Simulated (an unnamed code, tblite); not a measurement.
Forces on closo-1,2-C2B3 (C2H5B3) at its r2SCAN-D4/def2-SVP geometry. Total charge 0; singlet.

The xTB rows come from tblite. Another isomer (singlet) lies 1.50 eV lower at PBE0-D4/def2-TZVP; other spin states weren't run for this one.

GFN1-xTB (tblite), largest force 2.09 eV/Å:

```xyz
10
positions Å, forces eV/Å
B    -0.721   -0.381    0.706   -1.440   -0.345    0.885
B    -0.877    0.578   -0.681   -0.284   -0.310   -0.128
B     0.270   -0.661   -0.808    0.139   -0.792   -1.526
C     0.403    0.787    0.118    0.904    1.868    0.247
C     0.799   -0.565    0.628    0.373   -0.316    0.302
H     0.994    1.683    0.339   -0.180   -0.441   -0.036
H    -1.533   -0.607    1.553    0.508    0.122   -0.373
H     1.648   -0.856    1.238   -0.348    0.194   -0.264
H    -1.640    1.248   -1.305    0.431   -0.275    0.333
H     0.655   -1.225   -1.789   -0.104    0.295    0.562
```

GFN2-xTB (tblite), largest force 0.99 eV/Å:

```
B -0.954 0.013 0.259
B 0.006 -0.468 0.091
B -0.160 -0.211 -0.952
C 0.353 0.752 0.092
C 0.248 -0.089 0.179
H -0.212 -0.483 -0.049
H 0.643 0.167 -0.447
H -0.347 0.232 -0.271
H 0.529 -0.293 0.400
H -0.106 0.379 0.698
```

PBE-D4/def2-TZVP (unnamed code), largest force 0.31 eV/Å:

```
B -0.136 -0.003 0.020
B -0.038 0.021 -0.029
B -0.039 -0.030 -0.129
C 0.031 0.229 -0.021
C 0.216 -0.149 0.169
H -0.071 -0.110 -0.026
H 0.102 0.029 -0.113
H -0.119 0.043 -0.086
H 0.108 -0.103 0.090
H -0.055 0.073 0.126
```

Wall-clock with 10 atoms in the input: PBE-D4/def2-TZVP single point in the unnamed code, 2.9 s on 2 threads, on Arm Neoverse V1. Time covers all that its run computed. The hosts were shared, and the unnamed code was a development build.
